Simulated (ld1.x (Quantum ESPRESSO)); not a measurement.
# cobalt TM: all-electron and pseudo phase curves

cobalt, norm-conserving Troullier–Martins (Kleinman–Bylander form), made with ld1.x (Quantum ESPRESSO) 7.5 (LDA (PZ), fully relativistic). Core [Ar], reference 3d7 4s1 4p0 (charge +1). Waves: 4s (bound): rc 1.95 bohr; 4p (bound, empty): rc 2.70 bohr; 3d (bound): rc 0.95 bohr. Local part: all-electron potential smoothed inside 0.70 bohr (lloc = -1). Core correction: none.

Open shells are filled in proportion to 2j + 1 (rel_dist='average').

The phase is arctan(r·u′/u) with u = r·R(r), unwrapped; energies in Ry, scanned from -3 to 5 Ry. A pole is an energy at which the radial function vanishes at the test radius. The pseudo phase is shifted by a multiple of π to meet the all-electron one at the reference energy, and phase errors are pseudo minus all-electron; the curves can meet again beyond the range given. Levels narrower than the energy grid can be missing from the lists of poles.

```csv
channel,radius (bohr),reference energy (Ry),"poles, all-electron","poles, pseudo",unbroken range about the reference energy with phases within 0.05 rad,phase error 1 Ry above the reference energy (rad)
s,2.96,-0.96,-0.04,"-0.07, 2.40",below 0.8,-0.009
p1/2,2.96,-0.57,0.79,0.74,below 1.9,-0.005
p3/2,2.96,-0.56,0.82,0.78,below 1.9,-0.006
d3/2,2.96,-1.28,"-1.23, 2.36","-1.23, 2.37",below 4.7,+0.000
d5/2,2.96,-1.26,"-1.21, 2.37","-1.21, 2.38",below 4.7,+0.000
```

Note: ghost states, extra bound levels that the all-electron valence spectrum of the same l lacks: s at -370.7 eV, p3/2 at -110.3 eV, p1/2 at -108.3 eV. A true bound ghost makes a file unfit for plane-wave use.

Phases in the p3/2 channel:

```tsv
E (Ry)	all-electron	pseudo
-3.00	1.335	1.334
-2.52	1.302	1.301
-2.04	1.249	1.248
-1.56	1.151	1.150
-1.08	0.906	0.905
-0.60	-0.098	-0.098
-0.12	-1.186	-1.189
0.36	-1.458	-1.464
0.84	-1.574	-1.584
1.32	-1.651	-1.669
1.80	-1.724	-1.762
2.28	-1.819	-1.923
2.76	-1.996	-2.474
3.24	-2.548	-4.021
3.72	-3.869	-4.450
4.20	-4.354	-4.583
4.68	-4.512	-4.652
```

The run behind this needed 1.6 s of wall time on one thread (processor not recorded).
